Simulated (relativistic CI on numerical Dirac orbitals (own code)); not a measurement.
**Mc⁴⁷⁺: sensitivity of the levels to the model**

Base calculation: Dirac-Coulomb-Breit CI, orbitals from a KLI potential per configuration, model QED, unscaled Slater integrals.

Configuration list (outside the closed core [Kr] 4d10 4f14): 5s²5p⁶, 5s²5p⁵5d, 5s²5p⁵5f, 5s5p⁶5d, 5s²5p⁵5g, 5s5p⁶5f, 5s²5p⁵6s, 5s5p⁶5g, 5p⁶5d², 5p⁵5d³, 5p⁵5d²5f, 5p⁵5d²5g, 5p⁵5d²6s. Double excitations out of closed p, d and f shells are left out; levels of such configurations are missing from the list, as are those of other unlisted configurations, and high levels can miss mixing partners.

The lowest level and the first level of each name with at least 55 % of one term (blank where a level has no safe partner in the second run):

| Level | Base (eV) | Shift (eV) |
| --- | --- | --- |
| 5s²5p⁶ ¹S0 | 0.000 | 0.000 |
| 5s²5p⁵5d ³P°0 | 170.967 | +0.821 |
| 5s²5p⁵5d ³P°1 | 176.570 | +0.366 |
| 5s²5p⁵5d ³F°4 | 224.568 | +0.490 |
| 5s²5p⁵5d ³D°3 | 231.858 | -0.259 |
| 5s²5p⁵5d ¹P°1 | 249.644 | -2.032 |
| 5s²5p⁵5f ³D1 | 450.457 | +0.766 |
| 5s²5p⁵5f ³D2 | 455.759 | +0.304 |
| 5s²5p⁵5f ³G4 | 456.266 | +0.091 |
| 5s²5p⁵5f ³G5 | 467.590 | +0.339 |
| 5s²5p⁵5f ³F4 | 473.947 | -0.306 |
| 5s²5p⁵5f ¹D2 | 477.202 | -0.711 |
| 5s²5p⁵5d ³F°2 | 489.897 | +0.431 |
| 5s²5p⁵6s ³P°2 | 562.591 | +0.057 |

At this charge energies of transitions that change n are usually good to better than 1 %, and those within a shell (Δn = 0) to a few per cent.

Q: One thing was changed in a second run, which moved the levels as shown. Which?
A. QED terms removed
B. valence Slater integrals scaled by 0.9
C. Breit term removed
D. configuration mixing switched off

A: B. Valence Slater integrals scaled by 0.9. Scaling acts on the splittings between terms and on the mixing, and leaves the fine structure of pure LS terms nearly alone; in jj coupling it moves the levels of one term differently.

LS names give the leading component of a level, which can be under half, so a name can repeat, a term be missing and a line seem to break the LS rules.

Two timed runs behind this took 2.2 s of wall time each, on one thread of Arm Neoverse N1. The hosts were shared with other jobs.
